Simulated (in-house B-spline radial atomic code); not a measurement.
Results of a calculation; reference values are marked as such.
## C6 from the polarisability at imaginary frequency: Rf²⁺

PBE0 linear response of the closed shell [Rn] 5f14 7s2, from an all-electron radial atomic-structure program (B-spline basis); scalar-relativistic (spin-free one-electron X2C), finite nucleus, no spin-orbit coupling; shells from n = 5 respond.

The dispersion coefficient of two like species is C6 = (3/π) ∫ α(iu)² du from 0 to ∞.

```tsv
u (hartree)	α(iu) (bohr³)
0	30.59
0.156	24.87
0.364	14.68
0.624	8.708
1.04	5.184
1.56	3.42
2.34	2.197
3.64	1.291
5.2	0.8023
7.79	0.4419
13	0.1909
26	0.05545
```

(1) Fit one oscillator, α(iu) = α(0)/(1 + u²/ω²), through u = 0.364 and estimate C6.

(2) How does that compare with the full integral?

Results:

(1) From α(0)/α(iu) − 1 = 30.59/14.68 − 1 = 1.0838, ω = u/√1.0838 = 0.3496 hartree (9.5 eV). London's formula gives C6 = (3/4) α(0)² ω = 0.75 × 30.59² × 0.3496 = 245.4 hartree·bohr⁶, and the oscillator holds f = α(0) ω² = 3.74 electrons, of a sum of oscillator strengths of 46.6.

(2) The program's quadrature over all excitations gives C6 = 268.7, so the single oscillator is off by -8.7 %. At the last point the fit gives α = 0.00553 against 0.0555: higher excitations, and deeper shells where there are any, keep the true curve higher at large u.

Run time: the run behind this took 2.7 s on one thread of Intel Xeon Platinum 8559C (Emerald Rapids). The host was shared with other jobs, which can slow a run.
